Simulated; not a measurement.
Reactions of AlF$_{2}$H$_{2}$N (`[NH2][Al]([F])[F]`).

Computed with an electronic-structure code on PBE0-D4/def2-TZVP structures; ΔE is electronic, products minus reactants. CBS: MP2 limit from def2 TZ/QZ plus the TZ coupled-cluster correction, frozen cores. This one scheme is used for every species, atoms too. Functionals use def2-TZVPP. Open shells (•) are unrestricted, without spin–orbit coupling. Spin–orbit coupling would lower the free atoms: a little for Al, F. Elements past krypton have def2 core potentials. For I, Se outer-core shells are correlated without core-valence functions, so the limit isn't a true one: a few kJ/mol of doubt a bond, and 10 to 20 or more in all where bonds break to atoms. Scalar relativity is left out up to krypton. Each species was taken in one conformer, which may not be the lowest.

```json
{"reaction": "`[NH2][Al]([F])[F]` → Al• + 2 F• + 2 H• + N•", "B2PLYP (kJ/mol)": "2336", "PBE0-D4 (kJ/mol)": "2311", "MP2/CBS(def2) (kJ/mol)": "2461", "CCSD(T)/CBS(def2) (kJ/mol)": "2372"}
{"reaction": "`[NH2][Al]([F])[F]` → `[NH2][Al][F]`• + F•", "B2PLYP (kJ/mol)": "660", "PBE0-D4 (kJ/mol)": "641", "MP2/CBS(def2) (kJ/mol)": "705", "CCSD(T)/CBS(def2) (kJ/mol)": "677"}
{"reaction": "`[NH2][Al]([F])[F]` + `CCO` → `CC[O][Al]([F])[F]` + NH₃", "B2PLYP (kJ/mol)": "-36", "PBE0-D4 (kJ/mol)": "-34", "MP2/CBS(def2) (kJ/mol)": "-38", "CCSD(T)/CBS(def2) (kJ/mol)": "-37"}
{"reaction": "`[NH2][Al]([F])[F]` + CH₃SH → `C[S][Al]([F])[F]` + NH₃", "B2PLYP (kJ/mol)": "-7", "PBE0-D4 (kJ/mol)": "-17", "MP2/CBS(def2) (kJ/mol)": "-13", "CCSD(T)/CBS(def2) (kJ/mol)": "-12"}
{"reaction": "`[NH2][Al]([F])[F]` + `N[SiH3]` → `[NH2][Al]([F])[NH][SiH3]` + H–F", "B2PLYP (kJ/mol)": "88", "PBE0-D4 (kJ/mol)": "77", "MP2/CBS(def2) (kJ/mol)": "79", "CCSD(T)/CBS(def2) (kJ/mol)": "79"}
{"reaction": "`[NH2][Al]([F])[F]` + `CC(C)N` → `CC(C)[NH][Al]([F])[F]` + NH₃", "B2PLYP (kJ/mol)": "6", "PBE0-D4 (kJ/mol)": "2", "MP2/CBS(def2) (kJ/mol)": "3", "CCSD(T)/CBS(def2) (kJ/mol)": "3"}
{"reaction": "`[NH2][Al]([F])[F]` + PH₃ → `[NH2][Al]([F])[PH2]` + H–F", "B2PLYP (kJ/mol)": "142", "PBE0-D4 (kJ/mol)": "120", "MP2/CBS(def2) (kJ/mol)": "132", "CCSD(T)/CBS(def2) (kJ/mol)": "132"}
{"reaction": "`[NH2][Al]([F])[F]` + `C[SeH]` → `C[Se][Al]([F])[F]` + NH₃", "B2PLYP (kJ/mol)": "-15", "PBE0-D4 (kJ/mol)": "-26", "MP2/CBS(def2) (kJ/mol)": "-24", "CCSD(T)/CBS(def2) (kJ/mol)": "-22"}
{"reaction": "`[NH2][Al]([F])[F]` + HI → `[F][Al]([F])[I]` + NH₃", "B2PLYP (kJ/mol)": "-46", "PBE0-D4 (kJ/mol)": "-55", "MP2/CBS(def2) (kJ/mol)": "-59", "CCSD(T)/CBS(def2) (kJ/mol)": "-53"}
{"reaction": "`[NH2][Al]([F])[F]` + HCl → `[NH2][Al]([F])[Cl]` + H–F", "B2PLYP (kJ/mol)": "25", "PBE0-D4 (kJ/mol)": "14", "MP2/CBS(def2) (kJ/mol)": "16", "CCSD(T)/CBS(def2) (kJ/mol)": "19"}
```

Largest T1 diagnostic: 0.018, for Al•.

Wall-clock times of runs on species here (2 to 15 atoms): PBE0-D4/def2-TZVPP single point (20 runs), 0.15 to 7.5 s each on 2 to 4 threads, plus one NVIDIA H100 GPU for one of the runs; PBE0-D4/def2-TZVP relaxation (20 runs), 0.65 to 71 s each on 2 to 4 threads, plus one NVIDIA H100 GPU for one of the runs; CCSD(T)/def2-TZVPP single point (20 runs), 0.25 s to 4.2 min each on 2 to 4 threads, plus one NVIDIA H100 GPU for 2 of the runs; PBE0-D4/def2-TZVP vibrational analysis (18 runs), 1.2 s to 4.4 min each on 2 to 4 threads. They ran on various AMD EPYC, Arm Neoverse and Intel Xeon processors (where recorded). Some hosts and some GPUs were shared, so the times are rough. The program was a development build.
